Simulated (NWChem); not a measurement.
# GaH3SF2; SMILES of its parts S.[F][GaH][F]

```xyz
7

Ga    -0.3588     0.6321     0.0000
H     -1.8605     1.0035     0.0000
F      0.6472     0.7656     1.4476
F      0.6472     0.7656    -1.4476
S     -0.0259    -1.9371     0.0000
H      0.8732    -1.6938     0.9830
H      0.8732    -1.6938    -0.9830
```
Atoms are numbered in this order, from 1.

Results from NWChem. Coordinates come from a PBE0/def2-SVP optimisation.

Question: Taking B3LYP/def2-TZVPP as the yardstick, which of these has the fewest basis functions while keeping “highest occupied level (eV)” within 0.05 eV of it: B3LYP/def2-SVP; B3LYP/def2-SVPD; B3LYP/def2-TZVP?

Answer: B3LYP/def2-TZVP.
```
level             basis functions  highest occupied level (eV)
----------------  ---------------  ---------------------------
B3LYP/def2-SVP                 93                        -8.66
B3LYP/def2-SVPD               135                        -8.92
B3LYP/def2-TZVP               165                        -8.82
B3LYP/def2-TZVPP              194                        -8.82
```

The yardstick is one finite set, not the basis-set limit.
